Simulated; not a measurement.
Reactions of `C=C(C)C(C)=O`.

Program: an electronic-structure code. Geometries: PBE0-D4/def2-TZVP. ΔE: electronic, gas phase. CBS: MP2 limit from def2 TZ/QZ plus the TZ coupled-cluster correction, frozen cores. This one scheme is used for every species. Functionals use def2-TZVPP. B3LYP here is the variant with VWN-RPA as its local correlation; programs differ in this. Triplets are unrestricted, without spin–orbit coupling. For Ga outer-core shells are correlated without core-valence functions, which leaves a few kJ/mol of doubt a bond. Scalar relativity is left out up to krypton. Each species was taken in one conformer, which may not be the lowest.

| reaction | B3LYP-D4 (kJ/mol) | PBE-D4 (kJ/mol) | CCSD(T)/CBS(def2) (kJ/mol) |
| --- | --- | --- | --- |
| `C=C(C)C(C)=O` → `C=C(C)C=O` + `[CH2]` (triplet) | 448 | 461 | 457 |
| `C=C(C)C(C)=O` + `CCC(C)=O` → `CC(=O)C(C)C(C)=O` + `C=CC` | 18 | 16 | 17 |
| `C=C(C)C(C)=O` + `C[O][Al]([OH])[F]` → `C[O][Al]([F])[O]C` + `C=CC(C)=O` | 74 | 80 | 84 |
| `C=C(C)C(C)=O` + HCl → `C=C(Cl)C(C)=O` + CH₄ | 26 | 22 | 32 |
| `C=C(C)C(C)=O` + `[GaH3]` → `C[C](=O)[GaH2]` + `C=CC` | 19 | 14 | 19 |
| `C=C(C)C(C)=O` + `C=C(O)O` → `C=C(O)OC` + `C=C(C)C=O` | 55 | 58 | 61 |

Largest T1 diagnostic: 0.017, for `C[C](=O)[GaH2]`.

Wall-clock times of runs on species here: CCSD(T)/def2-TZVPP single point (16 runs), 0.25 s to 19 min each. They ran on 2 to 4 threads of various AMD EPYC, Arm Neoverse and Intel Xeon processors (where recorded), plus one NVIDIA H100 GPU for 2 of the runs. Some shared hosts and GPUs; development build.
